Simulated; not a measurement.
Geometry optimisation, RKS BHLYP-D4/def2-SVP.

The input (input.yaml):

```yaml
crystal:
  periodic: [false, false, false]
  atoms:
    - { symbol: B, position_ang: [-1.6065, 0.2135, 0.1898] }
    - { symbol: C, position_ang: [-0.249, 0.0113, 0.8761] }
    - { symbol: C, position_ang: [0.8473, 0.2504, -0.1069] }
    - { symbol: C, position_ang: [1.2647, -0.6458, -1.0322] }
    - { symbol: Cl, position_ang: [1.8229, 1.7247, -0.0003] }
    - { symbol: H, position_ang: [-2.3741, 1.1243, 0.5718] }
    - { symbol: H, position_ang: [-1.9601, -0.408, -0.734] }
    - { symbol: H, position_ang: [-0.1156, 0.7349, 1.7242] }
    - { symbol: H, position_ang: [-0.1964, -1.0038, 1.3201] }
    - { symbol: H, position_ang: [-0.03677, -0.20314, -0.55502] }
    - { symbol: H, position_ang: [1.999, -0.4768, -1.6972] }
basis:
  gaussian: { orbitals: def2-SVP }
hamiltonian:
  xc: { name: BHLYP }
  dispersion: d4
relax:
  f_tol: 0.02
  max_steps: 50
```

Run as:

```bash
$ dft run input.yaml --threads 2 --pin off --max-ram 3072MiB --backend cpu --events-out ev --progress --plain --runs-dir out
```

**Question.** Where does it end, and by what steps?

**Answer.** The run converged. The force dipped under the threshold on the way, but the program's further checks kept it going. After 38 steps the energy has fallen by 6.164 eV; H10 moved furthest, 1.92 Å. Parted: C3–H10. Joined: C4–H10.

```csv
step,energy less start (eV),largest force component (eV/Å),accepted
0,0.0000,6.057,yes
2,-2.3013,2.184,yes
4,-3.5929,2.413,yes
6,-5.0651,2.442,yes
8,-5.8781,0.976,yes
10,-5.9999,0.144,yes
12,-6.0140,0.196,yes
14,-6.0483,0.383,yes
16,-6.1014,0.410,yes
18,-6.1264,0.545,yes
20,-6.1471,0.477,yes
22,-6.1443,0.756,no
24,-6.1597,0.163,no
26,-6.1601,0.188,no
28,-6.1617,0.008,yes
30,-6.1623,0.028,yes
32,-6.1632,0.027,yes
34,-6.1629,0.149,no
36,-6.1636,0.032,no
38,-6.1638,0.009,yes
```

```xyz
11
Properties=species:S:1:pos:R:3
B -1.738 0.672 0.429
C -0.340 0.057 0.772
C 0.753 0.252 -0.223
C 1.374 -0.690 -0.914
Cl 1.185 1.929 -0.461
H -2.648 0.472 1.185
H -1.928 1.325 -0.556
H -0.049 0.501 1.737
H -0.471 -1.011 0.986
H 1.111 -1.731 -0.764
H 2.147 -0.454 -1.635
```

Time of the run: 80 s on 2 threads of Intel(R) Xeon(R) Platinum 8488C (Sapphire Rapids), with other jobs on the host, peak memory 0.24 GiB.
